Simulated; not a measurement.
Eight cases of atomisation energy with Al to Br (electronic energies, kcal/mol), geometries: B3LYP-D3(BJ)/def2-TZVP. Functionals by the program in def2-TZVPD; columns hold the difference against the high level (AFQMC by cisd_afqmc): A = CCSD(T)/CBS(cc-pV(Q+d)Z,cc-pV(5+d)Z) + [CCSDT(Q) - CCSD(T)]/cc-pV(D+d)Z + core + X2C; B = CCSD(T)/CBS(cc-pV(Q+d)Z,cc-pV(5+d)Z) + [CCSDT(Q) - CCSD(T)]/cc-pV(Q+d)Z + [CCSDTQ - CCSDT(Q)]/cc-pV(D+d)Z + core + X2C; C = CCSD(T)/CBS(cc-pV(Q+d)Z,cc-pV(5+d)Z) + [CCSDT(Q) - CCSD(T)]/cc-pV(T+d)Z + core + X2C; D = CCSD(T)/CBS(cc-pV(T+d)Z,cc-pV(Q+d)Z) + [CCSDT(Q) - CCSD(T)]/cc-pV(D+d)Z + core + X2C; E = CCSD(T)/CBS(cc-pV(T+d)Z,cc-pV(Q+d)Z) + [CCSDT(Q) - CCSD(T)]/cc-pV(T+d)Z + core + X2C; F = CCSD(T)/CBS(cc-pVQZ,cc-pV5Z) + [CCSDT(Q) - CCSD(T)]/cc-pVQZ + [CCSDTQ - CCSDT(Q)]/cc-pVDZ; G = CCSD(T)/CBS(def2-TZVPP,def2-QZVPP) + [CCSDT(Q) - CCSD(T)]/def2-SVP. The cases were drawn at random from those of this class that have a high level and all functionals, leaving out states under which another spin lies or may lie. Left out are anions, K, Ca, elements past Kr, ionisation of Li, Na and Mg, pi-pi* triplets of linear molecules and other triplets made from a closed-shell parent. Runs that doubt their state, and full CI more than 15 mEh from coupled cluster, are set aside; a case stays where another high level and all functionals remain. AFQMC serves as high level only in triple zeta or larger, with a steady walk, a bar under 0.8 kcal/mol and agreement with other high levels or trials where they ran; where none ran, an unstable determinant or (outside 3d species) a high T1 diagnostic also bars it, so strongly correlated cases are thinned. No case was kept or dropped by the size of a functional's miss. Each difference is the functional minus the high level; affinities count positive where energy is released, gaps as the second state minus the first. UHF or UKS for unpaired electrons; spin-orbit terms are left out. Correlated methods leave the cores frozen (noble-gas shells, and filled d and f shells in the p block). Rows without X2C or -DK are non-relativistic. CBS(X,Y): correlation extrapolated as X^-3, Hartree-Fock from the larger set (Q,5: extrapolated as (X+1)exp(-9√X)). A bracket is a step between two methods taken in the basis named. Functionals run without relativity, which enters their misses. '+ core + X2C': CCSD(T) terms for core correlation (cc-pwCVTZ, 1s frozen past Ne) and scalar relativity (cc-pVTZ-DK). Where a partner has so few electrons that a lower coupled-cluster level is exact, that level stands in. Spin-orbit terms, left out, reach several kcal/mol for Br and I, and more for heavier atoms. The UHF reference of CH3Si (C=[SiH], doublet) is spin-contaminated (<S^2> up to 0.44 over the pure value in the sets run).

```
case                                            level   value   PBE  wB97M-V  CAM-B3LYP
----------------------------------------------  -----  ------  ----  -------  ---------
CHBr2Cl (SMILES ClC(Br)Br)                          G   319.4  14.9     -1.3      -10.2
SF (SMILES F[S], doublet)                           B    84.9   9.9      2.4        1.5
C3H5Cl (SMILES Cl/C=C/C)                            D   842.2  16.5     -0.7       -4.1
BPH3 (SMILES [BH]P, doublet)                        C   309.7   7.3      4.4        5.3
GeH4 (germane, SMILES [GeH4])                       F   295.2  -8.2     -1.4        1.4
SiHCl3 (trichlorosilane, SMILES Cl[SiH](Cl)Cl)      A   374.6  -4.8     -0.2      -14.4
CH3Si (SMILES C=[SiH], doublet)                     E   366.6   4.2     -2.3       -2.1
C3H8S (SMILES C(C)CS)                               D  1067.0   8.1     -0.7       -5.1
```

Over these rows, PBE: mean +6.0, mean absolute 9.2, median absolute 8.1, largest +16.5; wB97M-V: mean +0.0, mean absolute 1.7, median absolute 1.3, largest +4.4; CAM-B3LYP: mean -3.5, mean absolute 5.5, median absolute 4.6, largest -14.4 kcal/mol. PBE lies above in 6 and below in 2 of the eight.
